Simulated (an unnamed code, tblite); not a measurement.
Cost and result up the ladder for HfCp*Cl3 (C10H15Cl3Hf) (29 atoms). The state is a singlet with charge 0. Geometry: PBE-D4/def2-SVP.

```xyz
29

Hf   -1.4253    0.0453    1.1971
C     1.1835    2.4140    0.6035
C     0.6225    1.0843    0.1956
C     1.0123   -0.1941    0.7266
C     1.9757   -0.4210    1.8552
C     0.3534   -1.2163   -0.0414
C     0.5735   -2.6944    0.0876
C    -0.4598   -0.5689   -1.0344
C    -1.2585   -1.2559   -2.1026
C    -0.2958    0.8521   -0.8858
C    -0.9176    1.9060   -1.7545
H     2.0931    2.6423    0.0070
H     1.4682    2.4333    1.6723
H     0.4619    3.2371    0.4411
H     1.7629   -1.3664    2.3911
H     1.9397    0.4014    2.5970
H     3.0206   -0.4787    1.4785
H    -0.3109   -3.2755   -0.2386
H     1.4310   -3.0106   -0.5456
H     0.7959   -2.9904    1.1303
H    -1.6117   -2.2544   -1.7775
H    -0.6386   -1.4062   -3.0136
H    -2.1491   -0.6666   -2.3942
H    -1.9168    1.6001   -2.1203
H    -0.2806    2.1066   -2.6436
H    -1.0377    2.8662   -1.2150
Cl   -1.5256   -1.8805    2.5916
Cl   -3.5313    0.2008    0.0966
Cl   -1.3350    1.8903    2.6960
```

The unnamed code on 4 threads of Arm Neoverse V1 on a shared host; xTB runs through tblite. Times are rough, summed over both states, and most runs start from the orbitals of an earlier one. PBE0-D4/def2-SVP serves as the yardstick here, not as an exact answer. The other state is a triplet.

In the def2 sets Hf takes a core potential; there is no spin–orbit coupling. The xTB rows come from tblite.

xTB has no spin-polarisation term.

```tsv
level	functions	wall time	vertical triplet (eV)	difference from PBE0-D4/def2-SVP (eV)
GFN2-xTB	91	–	2.08	-1.97
GFN1-xTB	106	–	2.68	-1.38
PBE0-D4/def2-SVP	301	2 min	4.06	0.00
r2SCAN-D4/def2-SVP	301	2.7 min	3.91	-0.14
```
